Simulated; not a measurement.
A made-up structure of C$_{2}$H$_{4}$OSi, closed shell:

| atom | x (Å) | y (Å) | z (Å) |
| --- | --- | --- | --- |
| C1 | 0.5072 | 0.1745 | -0.3723 |
| Si2 | -0.8011 | 1.2630 | -0.4543 |
| C3 | 0.3656 | -1.3595 | 0.7378 |
| O4 | 1.2460 | -2.1751 | 0.8492 |
| H5 | -0.7957 | 2.4374 | -1.2525 |
| H6 | -1.9908 | 1.0446 | 0.2896 |
| H7 | 1.4196 | 0.2807 | -0.9013 |
| H8 | -0.5898 | -1.4810 | 1.2989 |

It is relaxed with PBE-D4/def2-SVP and then PBE0-D4/def2-TZVP. Atoms count as bonded within 1.22 times the sum of their covalent radii (H–H: 0.88 Å). The end point is not checked to be a true minimum.

(1) Does its bonding change? (Judge from chemistry; the calculation decides.)

## Answers

(1) The calculation gives: Yes. Formed: C1–C3; broken: none.

Where it ends: The first stage lowers the energy by 1.45 eV in 10 steps. It ends as C₂H₄OSi (O=CC=[SiH2]):
```
8
angstrom
C 0.4831 0.0084 -0.2474
Si -0.7919 1.1471 -0.3802
C 0.3742 -1.1630 0.6003
O 1.2379 -2.0004 0.7351
H -0.7125 2.3482 -1.2344
H -2.0574 0.9846 0.3642
H 1.4152 0.1242 -0.7927
H -0.5876 -1.2645 1.1502
```

For scale, one of the runs: PBE0-D4/def2-TZVP relaxation, 154 basis functions, launched by `dft run in.yaml --threads 2 --pin off --events-out ev --progress --plain --max-ram 4352MiB`. The run took about 17 s on 2 CPU threads of an Arm Neoverse V2 (shared host).
